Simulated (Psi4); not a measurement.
Input for Psi4:
```
memory 2 GB

molecule {
1 1
  O     0.31859723    1.28234604    0.05551789
  C     0.04598869    0.03047976   -0.00554695
  N     0.97130854   -0.89086621   -0.03924743
  C    -1.38335363   -0.33003445   -0.02103909
  H     0.72828983   -1.87241852   -0.08436555
  H    -1.96037592    0.45421182   -0.50831116
  H    -1.56360514   -1.28823039   -0.49966096
  H    -1.74648276   -0.38863017    1.00821425
  H     1.96303337   -0.67815473   -0.01499862
  H     1.25539266    1.54784533    0.08922707
}

set basis cc-pvdz
set freeze_core true

energy('fno-ccsd(t)')
print_variables()
```

**Question.** Give the total energy at the level FNO-CCSD(T)/cc-pVDZ (Psi4).

**Answer.** -209.016904 Ha

**Question.** Predict the coupled-cluster correlation energy (without the perturbative part) from FNO-CCSD(T)/cc-pVDZ.

**Answer.** -0.6516 Eh

**Question.** Give the number of basis functions at the level FNO-CCSD(T)/cc-pVDZ.

**Answer.** 86

**Question.** Roughly what does it cost on one core?

**Answer.** about 28 core-seconds (a rough figure).
